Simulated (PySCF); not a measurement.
## NMR problem set

Theory: PBE0/pcSseg-1 with gauge-including orbitals, GFN2-xTB geometry, in PySCF 2.14 (a single conformation, non-relativistic Hamiltonian, no solvent model, one averaged value for each set of equivalent atoms).

Chemical shifts δ = σref − σ; $^{1}$H (σref 31.72) and $^{13}$C (σref 186.93) vs TMS, all at this level. Splittings of carbon signals by F and P are missing where no couplings were computed. Where no couplings were computed, multiplicities follow the n + 1 count of equivalent neighbours, and m marks all less simple cases (inequivalent or close neighbours, rings, F or P nearby). Shifts are as computed. Against solution values, carbons near 30 ppm lie about +3 ppm off and those near 130 ppm about +5 ppm. Of 1211 compounds with measured shifts, 218 miss one by over three times the rms of a fit or turn the order of signals round; such compounds aren't used in these exercises.

**Question.** C7H9PSi. $^{1}$H NMR (600 MHz, computed): δ 7.41 (m, 1H), 6.89 (m, 1H), 4.49 (m, 3H), 2.54 (m, 1H), 2.51 (m, 3H). $^{13}$C{$^{1}$H} NMR (computed): δ 171.8, 159.3, 147.5, 143.0, 102.0, 81.3, 19.9. What is it?

**Answer.** SMILES C#Cp1c(C)ccc1[SiH3]. 7 carbon signals for 7 carbons: no two carbons are equivalent. Carbon types of the structure: 3 × C, 3 × CH, 1 × CH3, leaving 3 H on heteroatoms. δC 171.8, 147.5: unsaturated ring carbon. δC 159.3, 143.0: unsaturated ring CH. δC 102.0: terminal alkyne carbon; sp carbons lie upfield of alkene carbons because the cylindrical π system leaves one tensor component strongly shielded. δC 81.3: alkyne carbon; sp carbons lie upfield of alkene carbons because the cylindrical π system leaves one tensor component strongly shielded.

The data come from this structure; uniqueness wasn't tested.

**Question.** C6H13P. $^{1}$H NMR (300 MHz, computed): δ 6.57 (m, 1H), 5.91 (m, 1H), 5.72 (m, 1H), 1.72 (m, 3H), 1.48 (m, 6H), 1.03 (m, 1H). $^{13}$C{$^{1}$H} NMR (computed): δ 151.0, 128.4, 35.4, 15.0, 13.6. Give a structure.

**Answer.** SMILES C=CP(C)(C)=CC. 5 carbon signals for 6 carbons: some carbons are equivalent by symmetry or fast rotation. Carbon types of the structure: 2 × CH, 1 × CH2, 3 × CH3, which accounts for all hydrogens. δC 151.0: alkene CH; the olefinic region. δC 128.4: terminal =CH2 carbon; as expected for a trigonal carbon in a double bond. δC 13.6: methyl carbon; aliphatic region, no heteroatom directly attached. δH 6.57: hydrogen on an alkene CH; a vinylic proton, deshielded by the sp2 carbon and the C=C anisotropy.

The shifts were computed for this structure.

Run times: of two timed runs behind this (PBE0/pcSseg-1 NMR shielding; inputs of 18 to 20 atoms), the shorter took 41 s of wall time and the longer 48 s, on one thread of Intel Xeon Platinum 8488C (where recorded). Some hosts were shared with other jobs.
